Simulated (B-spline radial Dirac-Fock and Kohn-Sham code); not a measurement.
Rf⁴⁺: non-radiative channels of the N7 vacancy

System: the Rf⁴⁺ ion, configuration 1s2 2s2 2p6 3s2 3p6 3d10 4s2 4p6 4d10 4f14 5s2 5p6 5d10 5f14 6s2 6p6 (predicted ground configuration).

The run's input, task.json:

```json
{"items": [{
  "Z": 104,
  "q": 4,
  "cfg": [[1, 0, 2], [2, 0, 2], [2, 1, 6], [3, 0, 2], [3, 1, 6], [3, 2, 10], [4, 0, 2], [4, 1, 6], [4, 2, 10], [4, 3, 14], [5, 0, 2], [5, 1, 6], [5, 2, 10], [5, 3, 14], [6, 0, 2], [6, 1, 6]],
  "A": 267,
  "rrms": 5.9532,
  "do": ["binding", "quiet", "decay"],
  "holes": ["K", "L1", "L2", "L3", "M1", "M2", "M3", "M4", "M5", "N1", "N2", "N3", "N4", "N5", "N6", "N7"]
}]}
```

Run with: `python xray_run.py task.json out`

The computed values come from a radial finite-basis atomic code: a relativistic independent-particle model: LDA orbitals of the hole state, radiative multipoles to third order, Auger rates from the Coulomb interaction with a continuum orbital, Dirac-Fock energies. Kinetic energies are configuration averages from the vacuum level; the two-hole energies are estimated from single-hole states.

```csv
transition,kinetic energy (eV),width (meV),share (%)
N7-O1O6,60.59,16.6,1.4
N7-O1O7,63.72,91.4,7.8
N7-O3O4,102.0,66.3,5.6
N7-O3O5,122.3,124,10.5
N7-O2O7,156.5,77.2,6.5
N7-O4O5,257.6,11.6,1.0
N7-O3O6,278.2,18.0,1.5
N7-O3O7,281.7,135,11.5
N7-O4O7,418.2,119,10.1
N7-O5O6,433.8,9.65,0.8
N7-O5O7,438.0,155,13.1
N7-O7P1,532.4,14.9,1.3
N7-O7P2,564.9,13.2,1.1
N7-O7P3,588.9,19.7,1.7
N7-O6O7,593.7,133,11.3
N7-O7O7,597.0,137,11.7
```

The listed channels hold 97 % of the non-radiative rate. Summed by principal shells, of 1.18 eV in all: NOO 93.9 %, NOP 6.1 %.
